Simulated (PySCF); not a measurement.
**Electron correlation in Db⁸⁷⁺ (dubnium, charge +87)**

Starting occupation: [Ar]. Computed with PySCF 2.14 in an even-tempered Gaussian basis (16 s from 14 bohr⁻², ratio 2.6; 15 p from 18 bohr⁻², ratio 2.6; 5 d from 18 bohr⁻², ratio 2.8; 3 f from 260 bohr⁻², ratio 2.8), with X2C-1e with screened-nucleus spin-orbit coupling, Gaussian nucleus. Frozen: [Ne]; 8 electrons correlated; the 56 highest virtual spinors left out.

MP2 pair energies summed by pair of shells (mhartree):

```csv
pair,energy,share (%)
3p3/2-3p3/2,-213.12,46.4
3p1/2-3p3/2,-144.16,31.4
3p1/2-3p1/2,-36.09,7.9
3p3/2-3s1/2,-30.96,6.7
3p1/2-3s1/2,-19.56,4.3
3s1/2-3s1/2,-15.15,3.3
```

Total MP2 correlation energy: -459.04 mhartree.

The virtual space was cut to 54 spinors, which keep -441.25 of the -459.04 mhartree of MP2 correlation.

| level | correlation energy (mhartree) |
| --- | --- |
| CCSD | -469.22 |
| (T) | -0.58 |
| CCSD(T) | -469.80 |

Diagnostics: T1 = 6.5e-05, largest double amplitude 0.023.

Cost of the coupled-cluster step: about 16 core-seconds, for 8 occupied and 54 virtual spinors.

The coupled-cluster values are those of the cut space; adding the MP2 remainder, -17.79 mhartree, estimates the full space.

At this charge the one-electron X2C treatment keeps the bare 1/r₁₂, with no two-electron picture change or Breit term. The effect here is smaller than on the frozen 1s shell.
